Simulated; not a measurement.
Program: an electronic-structure code. Geometries: PBE0-D4/def2-TZVP. ΔE: electronic, gas phase. CBS: MP2 limit from def2 TZ/QZ plus the TZ coupled-cluster correction, frozen cores. This one scheme is used for every species. DFT in def2-TZVPP. B3LYP here is the variant with VWN-RPA as its local correlation; programs differ in this. Each species was taken in one conformer, which may not be the lowest.

Reaction (substitution at a C–B bond): `CSB(O)CF` + `N=CCl` → `FC/N=C/Cl` + `CSBO`

```json
{"level": "PBE-D4", "ΔE (kcal/mol)": "4.1", "difference from CCSD(T)/CBS": "-1.1"}
{"level": "r2SCAN-D4", "ΔE (kcal/mol)": "4.5", "difference from CCSD(T)/CBS": "-0.7"}
{"level": "PBE0-D4", "ΔE (kcal/mol)": "4.3", "difference from CCSD(T)/CBS": "-0.9"}
{"level": "B3LYP-D4", "ΔE (kcal/mol)": "4.3", "difference from CCSD(T)/CBS": "-0.9"}
{"level": "ωB97X-V", "ΔE (kcal/mol)": "4.2", "difference from CCSD(T)/CBS": "-1.0"}
{"level": "ωB97M-V", "ΔE (kcal/mol)": "4.9", "difference from CCSD(T)/CBS": "-0.3"}
{"level": "B2PLYP", "ΔE (kcal/mol)": "3.7", "difference from CCSD(T)/CBS": "-1.5"}
{"level": "PBE", "ΔE (kcal/mol)": "3.5", "difference from CCSD(T)/CBS": "-1.7"}
{"level": "r2SCAN", "ΔE (kcal/mol)": "4.3", "difference from CCSD(T)/CBS": "-0.9"}
{"level": "PBE0", "ΔE (kcal/mol)": "3.8", "difference from CCSD(T)/CBS": "-1.4"}
{"level": "B3LYP", "ΔE (kcal/mol)": "3.3", "difference from CCSD(T)/CBS": "-1.9"}
{"level": "HF/def2-TZVPP", "ΔE (kcal/mol)": "3.0", "difference from CCSD(T)/CBS": "-2.2"}
{"level": "MP2/def2-TZVPP", "ΔE (kcal/mol)": "4.3", "difference from CCSD(T)/CBS": "-0.9"}
{"level": "SCS-MP2/def2-TZVPP", "ΔE (kcal/mol)": "4.0", "difference from CCSD(T)/CBS": "-1.2"}
{"level": "CCSD/def2-TZVPP", "ΔE (kcal/mol)": "4.6", "difference from CCSD(T)/CBS": "-0.6"}
{"level": "CCSD(T)/def2-TZVPP", "ΔE (kcal/mol)": "4.6", "difference from CCSD(T)/CBS": "-0.6"}
{"level": "HF/def2-QZVPP", "ΔE (kcal/mol)": "3.0", "difference from CCSD(T)/CBS": "-2.2"}
{"level": "MP2/def2-QZVPP", "ΔE (kcal/mol)": "4.7", "difference from CCSD(T)/CBS": "-0.5"}
{"level": "SCS-MP2/def2-QZVPP", "ΔE (kcal/mol)": "4.3", "difference from CCSD(T)/CBS": "-0.9"}
{"level": "HF/CBS(def2)", "ΔE (kcal/mol)": "3.0", "difference from CCSD(T)/CBS": "-2.2"}
{"level": "MP2/CBS(def2)", "ΔE (kcal/mol)": "4.9", "difference from CCSD(T)/CBS": "-0.3"}
{"level": "CCSD/CBS(def2)", "ΔE (kcal/mol)": "5.2", "difference from CCSD(T)/CBS": "0.0"}
{"level": "CCSD(T)/CBS", "ΔE (kcal/mol)": "5.2", "difference from CCSD(T)/CBS": "0"}
```

Largest T1 diagnostic among the species: 0.013.

In def2-TZVPP, CCSD(T) changes the Hartree–Fock value by +1.6 kcal/mol (the triples alone add −0.1 kcal/mol) and MP2 changes it by +1.3 kcal/mol. The D4 term adds +1.0 kcal/mol with B3LYP and +0.6 kcal/mol with PBE0; it sums over pairs of atoms, weighted by their polarisabilities, and B3LYP, whose exchange is more repulsive, gets the larger term.

CCSD(T)/CBS has its own doubt, a few kJ/mol and more with outer-core shells, so smaller differences from it don't rank the levels.

Wall times of runs on species here (5 to 12 atoms): PBE-D4/def2-TZVPP single point (4 runs), 1.1 to 3.5 s each on 2 to 4 threads; B3LYP-D4/def2-TZVPP single point (4 runs), 1.6 to 7 s each on 2 to 4 threads; wB97X-V/def2-TZVPP single point (4 runs), 3.5 to 11 s each on 2 to 4 threads; wB97M-V/def2-TZVPP single point (4 runs), 4.7 to 16 s each on 2 to 4 threads; PBE0-D4/def2-TZVP relaxation (4 runs), 9.5 to 72 s each on 2 to 4 threads; PBE0-D4/def2-TZVP vibrational analysis (3 runs), 28 s to 2.2 min each on 2 threads. They ran on Arm Neoverse V1 or Arm Neoverse V2. The hosts were shared with other jobs. The program was a development build.
